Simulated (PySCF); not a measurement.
Isomers of C8H16 and their computed core-level spectra.

Method used: delta-SCF UKS SCAN, pcX-2 on the ionised atom, pcseg-1 elsewhere, spin-free X2C in PySCF. Geometries: PBE0-D3(BJ)/def2-SVP; isolated species, one conformer each.

Line lists (1s up to Mg, 2p3/2 beyond; areas count atoms within a level, one atom standing for each set equivalent by bonding):
1. C 1s: 290.15 eV
2. C 1s: 290.05 (area 1), 290.14 (area 2), 290.22 (area 2), 290.23 (area 1), 290.29 (area 2) eV
3. C 1s: 289.98 (area 1), 290.30 (area 1), 290.30 (area 1), 290.31 (area 1), 290.38 (area 1), 290.42 (area 1), 290.49 (area 1), 290.53 (area 1) eV

Structures:
A. cyclooctane, `C1CCCCCCC1`
B. cis-1,3-dimethylcyclohexane, `C[C@@H]1CCC[C@H](C)C1`
C. 1-octene, `C=CCCCCCC`

**Question.** Match each list to its structure.

**Answer.** 
- 1 = A: no other candidate has these counts of sites. C 1s: 290.15 ring CH2 carbon (×8).
- 2 = B: no other candidate has these counts of sites. C 1s: 290.05 ring CH2 carbon, 290.14 ring CH2 carbon (×2), 290.22 sp3 CH carbon (×2), 290.23 ring CH2 carbon, 290.29 methyl carbon (×2).
- 3 = C: no other candidate has these counts of sites. C 1s: 289.98 terminal =CH2 carbon, 290.30 chain CH2 carbon, 290.30 chain CH2 carbon, 290.31 chain CH2 carbon, 290.38 alkene CH carbon, 290.42 chain CH2 carbon, 290.49 methyl carbon, 290.53 allylic carbon.

Timing: 3 timed runs behind this (inputs of 24 atoms) took 61 s to 3.3 min of wall time each, on one thread (processor not recorded).
